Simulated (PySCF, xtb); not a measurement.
Al(F)2(Cl)(SH2) (AlClF2H2S), SMILES S.[Al]([Cl])([F])[F] (of its parts, which are bonded in the computed structure), neutral, multiplicity 1.

Harmonic wavenumbers (cm⁻¹) from GFN2-xTB in xtb at its own minimum, in rising order: 64, 102, 115, 150, 187, 192, 271, 402, 423, 488, 747, 801, 1120, 2407, 2412.

Task: What does PBE-D3(BJ)/def2-SVP (PySCF) give at its own minimum? (Estimate from the structure and the level; the computed values follow.)

Result: 76, 101, 105, 177, 197, 221, 304, 413, 436, 506, 785, 910, 1136, 2597, 2620. Paired by order, the mean absolute difference is 48 cm⁻¹ and the zero-point energies are 14.1 and 15.1 kcal/mol.
